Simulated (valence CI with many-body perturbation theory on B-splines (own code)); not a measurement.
E1 transitions of Mt VII

Level of theory: configuration interaction combined with many-body perturbation theory (CI+MBPT): three valence electrons over a frozen Dirac-Fock core [Rn] 5f14, a basis of 9 s, 9 p, 10 d, 8 f, 5 g, 3 h, 1 i functions for each j, with the one-electron correlation potential Σ1, the two-electron term Σ2, the three-electron term Σ3, Breit, model QED; selected CI, second order for the rest, scaled by the run's own slope (own B-spline code, finite nucleus).

No measured levels were compared; by estimate terms of the open shell hold to 2 to 4 % of their energy, and close levels can change places; different configurations can be misplaced against each other by 1,000 to 8,000 cm⁻¹. Core correlation moves these levels by up to 18000 cm⁻¹, and in measured spectra 5 to 20 % of such shifts remained as error; rates that hang on mixing are uncertain with them. The start configuration was taken from a lighter ion of the sequence.

Lines 201 to 238 of 238 in falling wavelength, among levels below 30.252 eV, chosen from the strongest by gf and those to the six lowest levels. Wavelengths and rates use the calculated energies, so an error of 2000 cm⁻¹ moves a line at 495.4 Å by 0.99 % and its rate by three times that or more. Electric multipoles are in the length gauge, E1 and E2 with the static RPA response of the core. Weak lines are less certain than strong ones. Lines between different terms over intervals too small for the method are left out, as are lines whose strength nearly cancels. The highest levels of a list are the least certain.

Levels are named by their leading jj configuration (3d3/2^4 stands for four electrons in 3d with j = 3/2), which in mixed levels can hold well under half, so a name can repeat and another be missing. Letters in brackets count levels of one name in rising energy.

```csv
λ vac (Å),Upper,Lower,A (s⁻¹),log gf,Branch %
495.4,(6d3/2 7s 7p1/2) J=1/2,(6d3/2^2 6d5/2) J=1/2,6.34e+06,-3.33,0.1
493.6,(6d3/2 7s 7p1/2) J=3/2 [a],(6d3/2^2 6d5/2) J=5/2 [a],1.47e+08,-1.67,2.3
491.9,(6d3/2 7s 7p1/2) J=5/2,(6d3/2^2 6d5/2) J=7/2,2.43e+07,-2.28,0.3
491.5,(6d3/2 7s 7p1/2) J=3/2 [b],(6d3/2^2 6d5/2) J=1/2,9.31e+06,-2.87,0.1
487.2,(6d3/2 7s 7p1/2) J=1/2,(6d3/2^2 6d5/2) J=3/2,1.59e+05,-4.95,0.0
486.3,(6d3/2 7s 7p1/2) J=5/2,(6d3/2^2 6d5/2) J=3/2,5.26e+06,-2.95,0.1
483.4,(6d3/2 7s 7p1/2) J=3/2 [b],(6d3/2^2 6d5/2) J=3/2,2.62e+07,-2.43,0.3
482.4,(6d5/2^2 7p1/2) J=1/2,(6d3/2^2 6d5/2) J=1/2,8.18e+07,-2.24,0.7
477.9,(6d3/2^2 7p3/2) J=3/2 [b],(6d3/2^2 6d5/2) J=1/2,4.19e+07,-2.24,0.3
474.7,(6d5/2^2 7p1/2) J=1/2,(6d3/2^2 6d5/2) J=3/2,3.41e+08,-1.64,3.0
474.5,(6d3/2 7s 7p1/2) J=5/2,(6d3/2^2 6d5/2) J=5/2 [a],5.45e+07,-1.96,0.8
472.7,(6d5/2^2 7p1/2) J=3/2,(6d3/2^3) J=3/2,1.33e+07,-2.75,0.2
472.5,(6d3/2 6d5/2 7p3/2) J=9/2,(6d3/2^2 6d5/2) J=9/2,1.08e+09,-0.44,10.2
471.8,(6d3/2 7s 7p1/2) J=3/2 [b],(6d3/2^2 6d5/2) J=5/2 [a],2.52e+08,-1.47,3.3
471.3,(6d5/2^2 7p1/2) J=5/2,(6d3/2^3) J=3/2,3.08e+07,-2.21,0.5
471.1,(6d3/2 6d5/2 7p3/2) J=7/2,(6d3/2^2 6d5/2) J=9/2,1.35e+08,-1.44,1.0
470.3,(6d3/2^2 7p3/2) J=3/2 [b],(6d3/2^2 6d5/2) J=3/2,1.15e+07,-2.82,0.1
468.8,(6d3/2 6d5/2 7p3/2) J=9/2,(6d3/2^2 6d5/2) J=7/2,8.17e+06,-2.57,0.1
467.4,(6d3/2 6d5/2 7p3/2) J=7/2,(6d3/2^2 6d5/2) J=7/2,7.93e+08,-0.68,6.1
466.2,(6d3/2 6d5/2 7p3/2) J=5/2,(6d3/2^2 6d5/2) J=7/2,7.12e+07,-1.86,0.5
464.3,(6d3/2^2 7p3/2) J=3/2 [a],(6d3/2^3) J=3/2,1.12e+07,-2.84,0.1
464.1,(6d3/2 6d5/2 7p3/2) J=3/2,(6d3/2^2 6d5/2) J=1/2,7.16e+07,-2.03,0.6
461.8,(6d3/2^2 7p3/2) J=1/2,(6d3/2^3) J=3/2,3.22e+09,-0.69,25.0
461.2,(6d3/2^2 7p3/2) J=5/2,(6d3/2^3) J=3/2,2.95e+08,-1.25,2.2
461.2,(6d3/2 6d5/2 7p3/2) J=5/2,(6d3/2^2 6d5/2) J=3/2,3.15e+08,-1.22,2.2
459.3,(6d3/2^2 7p3/2) J=3/2 [b],(6d3/2^2 6d5/2) J=5/2 [a],4.65e+06,-3.23,0.0
456.9,(6d3/2 6d5/2 7p3/2) J=3/2,(6d3/2^2 6d5/2) J=3/2,3.14e+08,-1.41,2.4
451.7,(6d3/2 6d5/2 7p3/2) J=7/2,(6d3/2^2 6d5/2) J=5/2 [a],5.90e+08,-0.84,4.5
451.7,(6d3/2 7s 7p1/2) J=3/2 [a],(6d3/2^3) J=3/2,6.01e+05,-4.13,0.0
450.5,(6d3/2 6d5/2 7p3/2) J=5/2,(6d3/2^2 6d5/2) J=5/2 [a],3.41e+07,-2.21,0.2
446.5,(6d3/2 6d5/2 7p3/2) J=3/2,(6d3/2^2 6d5/2) J=5/2 [a],1.27e+09,-0.82,9.9
436.3,(6d3/2 7s 7p1/2) J=1/2,(6d3/2^3) J=3/2,4.55e+07,-2.59,0.5
435.6,(6d3/2 7s 7p1/2) J=5/2,(6d3/2^3) J=3/2,5.09e+06,-3.06,0.1
433.3,(6d3/2 7s 7p1/2) J=3/2 [b],(6d3/2^3) J=3/2,9.36e+07,-1.98,1.2
426.2,(6d5/2^2 7p1/2) J=1/2,(6d3/2^3) J=3/2,1.31e+07,-3.15,0.1
422.7,(6d3/2^2 7p3/2) J=3/2 [b],(6d3/2^3) J=3/2,5.88e+07,-2.20,0.4
415.3,(6d3/2 6d5/2 7p3/2) J=5/2,(6d3/2^3) J=3/2,5.64e+07,-2.06,0.4
411.9,(6d3/2 6d5/2 7p3/2) J=3/2,(6d3/2^3) J=3/2,2.21e+08,-1.65,1.7
```

The run behind this took 2.9 min (wall time) on one thread of Intel Xeon at 2.3 GHz. The host was shared with other jobs.
